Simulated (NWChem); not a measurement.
```tsv
	SMILES	formula	geometry optimised at
A	[Br][BiH][Br]	BiHBr2	PBE0/def2-SVP
B	Cl[SiH2]I	SiH2ICl	PBE0/def2-SVP
C	[F][InH][Cl]	InHClF	PBE-D3(BJ)/def2-SVP
D	COB(F)[SeH]	CH4BFOSe	PBE0/def2-SVP
```

Task: Rank by dipole moment, lowest first, as NWChem gives it at M06-L/def2-SVP; def2 core potentials past Kr. Flexible species stand in one conformer each, which need not be the lowest.

Result: B (1.15 D), D (1.65 D), C (3.12 D), A (3.85 D)
